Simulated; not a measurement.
Reactions of `CB(F)[SeH]`.

Program: an electronic-structure code. Geometries: PBE0-D4/def2-TZVP. ΔE: electronic, gas phase. CCSD(T)/CBS is the MP2 limit (def2-TZVPP, def2-QZVPP) plus CCSD(T) − MP2 in def2-TZVPP, frozen cores. This one scheme is used for every species, atoms too. Double bonds are as drawn, so ΔE can hold a change between cis and trans. Functionals use def2-TZVPP. No spin–orbit coupling; open shells (•) take unrestricted orbitals. Spin–orbit coupling would lower the free atoms: a little for B, C, F; clearly for Se. Elements past krypton have def2 core potentials. Bonds to Se, Sn are less sure, by a few kJ/mol each and by 10 to 20 or more in all where they break to atoms, as the def2 sets lack core-valence functions. Scalar relativity is left out up to krypton. One conformer a species, not always the lowest.

| reaction | r2SCAN-D4 (kJ/mol) | ωB97X-V (kJ/mol) | CCSD(T)/CBS(def2) (kJ/mol) |
| --- | --- | --- | --- |
| `CB(F)[SeH]` + `BC#C` → `BB(C)F` + `C#C[SeH]` | 200 | 186 | 195 |
| `CB(F)[SeH]` + `C/N=C\[SiH3]` → `CB(F)[SiH3]` + `C/N=C/[SeH]` | 100 | 98 | 106 |
| `CB(F)[SeH]` + CH₃OH → `COB(C)[SeH]` + H–F | 6 | 5 | -5 |
| `CB(F)[SeH]` + `CN[CH2][SnH3]` → `C[B](F)[SnH3]` + `CNC[SeH]` | 101 | 97 | 101 |
| `CB(F)[SeH]` + HCl → `CB(Cl)[SeH]` + H–F | 49 | 51 | 41 |
| `CB(F)[SeH]` + H₂ → `FB[SeH]` + CH₄ | -11 | -15 | -15 |
| `CB(F)[SeH]` + `CC(=O)O` → `CB(F)OC(C)=O` + H₂Se | -40 | -44 | -41 |
| `CB(F)[SeH]` + `C=C([SiH3])OC` → `COB(C)F` + `C=C([SiH3])[SeH]` | -80 | -82 | -89 |
| `CB(F)[SeH]` → B• + C• + F• + 4 H• + Se• | 3039 | 3015 | 3011 |
| `CB(F)[SeH]` + H₂Se → `CB([SeH])[SeH]` + H–F | 68 | 72 | 54 |

Largest T1 diagnostic: 0.015, for `CC(=O)O`.

Wall times of runs on species here (2 to 13 atoms): PBE0-D4/def2-TZVPP single point (25 runs), 0.05 to 6 s each on 2 to 4 threads, plus one NVIDIA H100 GPU for one of the runs; PBE0-D4/def2-TZVP vibrational analysis (15 runs), 0.15 s to 3.1 min each on 2 to 4 threads. They ran on various AMD EPYC, Arm Neoverse and Intel Xeon processors (where recorded). Some hosts and some GPUs were shared, so the times are rough. The program was a development build.
